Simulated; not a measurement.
Input:

Input:
```yaml
crystal:
  periodic: [false, false, false]
  atoms:
    - {symbol: Se, position_ang: [-1.01322184, 0.50380620, 0.50708908]}
    - {symbol: Se, position_ang: [0.96715622, 0.54499735, -0.54141876]}
    - {symbol: H, position_ang: [-1.69117422, -0.53062506, -0.34800364]}
    - {symbol: H, position_ang: [1.68312342, -0.48914632, 0.25000243]}
basis:
  gaussian:
    orbitals: def2-TZVP
hamiltonian:
  xc: b3lyp
  dispersion: d3bj
total_charge: -1
magnetization: {spin_polarized: true, initial_magnetization: 1}
relax: {f_tol: 0.002, max_steps: 150}
```

Task: What final total energy does it print?

Result: -4804.43866 Eh (B3LYP-D3(BJ)/def2-TZVP). The basis has 108 functions.
